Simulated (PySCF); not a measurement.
Match each property card to its molecule.

Structures:
1. `C1COCOC1`
2. `N#CCCF`
3. `C=C(C)[C@@H](C)[CH2][GeH3]`

Card P (geometry PBE0-D3(BJ)/def2-SVP):
- Rotational constants A, B, C: 2.461, 1.019, 0.870 GHz
- Static isotropic polarisability (CAM-B3LYP/def2-SVPD): 104.5 au
- Lowest triplet excitation (Tamm–Dancoff) (TDA CAM-B3LYP/def2-SVPD): 4.30 eV
- Vertical ionisation energy (ΔSCF CAM-B3LYP/def2-SVPD): 9.18 eV
- Lowest singlet excitation (TDDFT CAM-B3LYP/def2-SVPD): 6.96 eV (178 nm, f = 0.016)
- Strongest line among the 10 lowest singlet transitions (TDDFT CAM-B3LYP/def2-SVPD): S2 at 7.05 eV (176 nm, f = 0.265)
- HOMO energy (CAM-B3LYP/def2-SVPD): -8.50 eV

Card Q (geometry PBE0-D3(BJ)/def2-SVP):
* Rotational constants A, B, C: 5.061, 4.871, 2.788 GHz
* Static isotropic polarisability (CAM-B3LYP/def2-SVPD): 55.0 au
* Dipole moment (CAM-B3LYP/def2-SVPD): 2.16 D
* Strongest line among the 10 lowest singlet transitions (TDDFT CAM-B3LYP/def2-SVPD): S4 at 8.40 eV (148 nm, f = 0.114)
* Isotropic shieldings of nuclei other than C and H, by class (GIAO CAM-B3LYP/pcSseg-2): 254 (2 O) ppm
* 13C chemical shifts (computed TMS as zero) by class (GIAO CAM-B3LYP/pcSseg-2): 99.4 (1 C), 70.9 (2 C), 31.1 (1 C) ppm
* Largest of the computed one-bond spin–spin couplings (means over like bonds) (B3LYP/pcJ-1, spin–dipole term left out): 13C–1H +165.7 (×2), 13C–1H +147.4 (×4), 13C–1H +134.2 (×2), 13C–13C +36.7 (×2), 17O–13C +27.7 (×2), 17O–13C +23.3 (×2) Hz

Card R (geometry PBE0-D3(BJ)/def2-SVP):
- Rotational constants A, B, C: 27.902, 2.283, 2.168 GHz
- Static isotropic polarisability (CAM-B3LYP/def2-SVPD): 41.2 au
- HOMO energy (CAM-B3LYP/def2-SVPD): -11.17 eV
- Largest of the computed one-bond spin–spin couplings (means over like bonds) (B3LYP/pcJ-1): 19F–13C -244.6, 13C–1H +159.7 (×2), 13C–1H +142.0 (×2), 13C–13C +67.1, 13C–13C +41.4, 15N–13C -18.8 Hz
- Lowest singlet excitation (TDDFT CAM-B3LYP/def2-SVPD): 7.62 eV (163 nm, f = 0.000)

Species are written as SMILES; each is one conformer at its optimised geometry, gas phase, non-relativistic unless stated; the electronic structure was computed with PySCF and density fitting. NMR classes are plain means over equivalent atoms (diastereotopic ones count apart unless rotation or inversion swaps them), as if these changed places fast.

Question: Which card belongs to which structure?

Answer: P = 3, Q = 1, R = 2. What ties each card to its structure:
- 1 (card Q), C4H8O2, monoisotopic mass 88.1 u, 6 heavy atoms: 4 C in 3 classes; the least shielded carbon (99.4 ppm) is an sp3 carbon bearing two oxygens; an asymmetric top with C = 2.788 GHz, the highest such constant on the cards; polarisability 55.0 au for 48 electrons; dipole 2.16 D.
- 2 (card R), C3H4FN, monoisotopic mass 73.0 u, 5 heavy atoms: an asymmetric top with C = 2.168 GHz; polarisability 41.2 au for 38 electrons, the smallest shown.
- 3 (card P), C6H14Ge, monoisotopic mass 160.0 u, 7 heavy atoms: an asymmetric top with C = 0.870 GHz, the lowest such constant on the cards; polarisability 104.5 au for 82 electrons, the largest shown.

Wall-clock times: B3LYP/pcJ-1 indirect spin-spin coupling (2 runs, 9 to 14 atoms), 17 to 52 s each; PBE0-D3(BJ)/def2-SVP geometry optimisation (3 runs, 9 to 21 atoms), 7.3 s to 3.5 min each; CAM-B3LYP/pcSseg-2 NMR shielding (14 atoms), 88 s; TDDFT CAM-B3LYP/def2-SVPD (3 runs, 9 to 21 atoms), 45 s to 12 min each. They ran on one thread of Arm Neoverse N1 or Intel Xeon Platinum 8488C (where recorded). This isn't a like-for-like benchmark. Some hosts were shared, so the times are rough.
